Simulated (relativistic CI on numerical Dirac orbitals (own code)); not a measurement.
## Fm XCVIII: computed level list

Method of calculation: Dirac-Coulomb-Breit CI, KLI orbitals optimised for each configuration, model QED (radiative potential, 1s self-energy scaled to tabulated hydrogen-like ionisation energies), unscaled Slater integrals (own radial code, finite nucleus).

Configuration list (outside the closed core 1s2): 2s, 2p, 3s, 3p, 3d, 4s, 4p, 4d, 4f, 5s, 5p, 5d, 5f, 5g. Levels of other configurations are missing.

The lowest level is 2s 2S_1/2, with 100 % of that term; Hund's rules for 2s give 2S with J = 1/2, in agreement.

| No. | Configuration | Term | J | E (10³ cm⁻¹) | % | Next component (%) | jj configuration (%) |
| --- | --- | --- | --- | --- | --- | --- | --- |
| 1 | 2s | 2S | 1/2 | 0 | 100 |  | 2s (100) |
| 2 | 2p | 2P° | 1/2 | 2603 | 100 |  | 2p1/2 (100) |
| 3 | 2p | 2P° | 3/2 | 53833 | 100 |  | 2p3/2 (100) |
| 4 | 3s | 2S | 1/2 | 187981 | 100 |  | 3s (100) |
| 5 | 3p | 2P° | 1/2 | 188629 | 100 |  | 3p1/2 (100) |
| 6 | 3p | 2P° | 3/2 | 203958 | 100 |  | 3p3/2 (100) |
| 7 | 3d | 2D | 3/2 | 204030 | 100 |  | 3d3/2 (100) |
| 8 | 3d | 2D | 5/2 | 207688 | 100 |  | 3d5/2 (100) |
| 9 | 4s | 2S | 1/2 | 251147 | 100 |  | 4s (100) |
| 10 | 4p | 2P° | 1/2 | 251399 | 100 |  | 4p1/2 (100) |
| 11 | 4p | 2P° | 3/2 | 257770 | 100 |  | 4p3/2 (100) |
| 12 | 4d | 2D | 3/2 | 257803 | 100 |  | 4d3/2 (100) |
| 13 | 4f | 2F° | 5/2 | 259361 | 100 |  | 4f5/2 (100) |
| 14 | 4d | 2D | 5/2 | 259363 | 100 |  | 4d5/2 (100) |
| 15 | 4f | 2F° | 7/2 | 260094 | 100 |  | 4f7/2 (100) |
| 16 | 5s | 2S | 1/2 | 279373 | 100 |  | 5s (100) |
| 17 | 5p | 2P° | 1/2 | 279496 | 100 |  | 5p1/2 (100) |
| 18 | 5p | 2P° | 3/2 | 282710 | 100 |  | 5p3/2 (100) |
| 19 | 5d | 2D | 3/2 | 282727 | 100 |  | 5d3/2 (100) |
| 20 | 5f | 2F° | 5/2 | 283525 | 100 |  | 5f5/2 (100) |
| 21 | 5d | 2D | 5/2 | 283527 | 100 |  | 5d5/2 (100) |
| 22 | 5g | 2G | 7/2 | 283903 | 100 |  | 5g7/2 (100) |
| 23 | 5f | 2F° | 7/2 | 283903 | 100 |  | 5f7/2 (100) |
| 24 | 5g | 2G | 9/2 | 284124 | 100 |  | 5g9/2 (100) |

Energies count from the lowest computed level; ° marks odd parity. Filled j subshells are mostly left out of the jj labels.

The mean weight of the leading LS term, summed over parents, in these 24 levels is 100 %, and that of the leading jj configuration (from the same eigenvectors) 100 %.

At this charge energies of transitions that change n are usually good to better than 1 %, and those within a shell (Δn = 0) to a few per cent.

Time and hardware: the run behind this took 0.61 s on one thread (processor not recorded).
